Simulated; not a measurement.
CH5BN, SMILES `C[B-]N` (lower singlet) (charge -1, multiplicity 1). This singlet lies 0.44 eV below the relaxed triplet at the level frozen-core SC-NEVPT2@CASSCF(2e,2o)/aug-cc-pVTZ.

Z-matrix (Å, degrees):
```
B
N 1 1.4094
H 2 1.0019 1 124.08
H 2 1.0345 3 113.11 1 -179.99
C 1 1.5945 2 113.01 3 179.96
H 5 1.0950 1 111.24 2 121.41
H 5 1.0951 6 106.08 1 -120.94
H 5 1.1189 6 107.92 7 -115.43
```
Charge -1, spin multiplicity 1.

The restricted HF start is unstable towards unrestricted orbitals.

**Question.** Give the natural occupations of the active orbitals, the CASSCF energy and the corrected energy for frozen-core SC-NEVPT2@CASSCF(2e,2o)/aug-cc-pVTZ // B3LYP-D3(BJ)/def2-TZVPD.

**Answer.** 
```yaml
natural_occupations: 1.67, 0.33
CASSCF energy: -119.9275 Ha
corrected_energy: -120.4232 Ha
```
